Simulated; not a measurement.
Consider the formal exchange of groups at the Si–C bond: `C[SiH](I)CF` + CH₄ → `C[SiH](C)I` + `CF`.

Program: an electronic-structure code. Geometries: PBE0-D4/def2-TZVP. ΔE: electronic, gas phase. CCSD(T)/CBS is the MP2 limit (def2-TZVPP, def2-QZVPP) plus CCSD(T) − MP2 in def2-TZVPP, frozen cores. This one scheme is used for every species. Elements past krypton have def2 core potentials. For I outer-core shells are correlated without core-valence functions, which leaves a few kJ/mol of doubt a bond. One conformer a species, not always the lowest.

`C[SiH](I)CF`:

Z-matrix (Å, degrees):
```
C
Si 1 1.857
H 1 1.094 2 109.2
H 1 1.091 2 111.0 3 -119.7
H 1 1.092 2 110.9 3 119.6
I 2 2.451 1 110.7 3 -175.8
C 2 1.891 1 111.6 3 -59.0
H 2 1.483 1 111.8 3 64.6
F 7 1.394 2 109.0 1 58.2
H 7 1.094 2 111.6 1 178.1
H 7 1.095 2 111.2 1 -61.2
```

CH₄:

Z-matrix (Å, degrees):
```
C
H 1 1.090
H 1 1.090 2 109.5
H 1 1.090 2 109.5 3 -120.0
H 1 1.090 2 109.5 3 120.0
```

`C[SiH](C)I`:

```xyz
11

C     1.099    0.632   -0.970
Si    0.002    0.409    0.518
C    -0.917   -1.211    0.492
I    -1.644    2.239    0.555
H     0.516    0.583   -1.892
H     1.856   -0.158   -0.996
H     1.609    1.597   -0.938
H     0.785    0.548    1.772
H    -1.534   -1.292   -0.405
H    -0.205   -2.042    0.500
H    -1.566   -1.305    1.365
```

`CF`:

```xyz
5

C     0.040    0.014   -0.044
F    -0.859   -0.309    0.947
H     1.046   -0.254    0.285
H    -0.013    1.088   -0.237
H    -0.214   -0.539   -0.951
```

| species | HF/def2-TZVPP energy (Eh) |
| --- | --- |
| `C[SiH](I)CF` | -764.39692 |
| CH₄ | -40.21433 |
| `C[SiH](C)I` | -665.51628 |
| `CF` | -139.10222 |

(1) Work out ΔE.

Largest T1 diagnostic among the species: 0.010.

## Answers

(1) ΔE = (-665.51628) + (-139.10222) − (-764.39692) − (-40.21433) = -0.00725 Eh = -19.0 kJ/mol. CCSD(T)/CBS gives -14.3 kJ/mol.

From PBE to PBE0 (25 % exact exchange), in def2-TZVPP and without D4, ΔE moves by −4.1 kJ/mol.

Wall-clock times of runs on species here (5 to 11 atoms): PBE0-D4/def2-TZVPP single point (4 runs), 0.25 to 5.5 s each on 2 to 4 threads; PBE0-D4/def2-TZVP vibrational analysis (3 runs), 1.7 s to 2.9 min each on 2 to 4 threads; PBE0-D4/def2-TZVP relaxation (4 runs), 0.85 to 21 s each on 2 to 4 threads, plus one NVIDIA H100 GPU for one of the runs; MP2/def2-QZVPP single point (2 runs), 2.8 to 24 s each on 2 to 4 threads, plus one NVIDIA H100 GPU for one of the runs. They ran on AMD EPYC 7R13 or Arm Neoverse V2 (where recorded). Some hosts and some GPUs were shared with other jobs. The program was a development build.
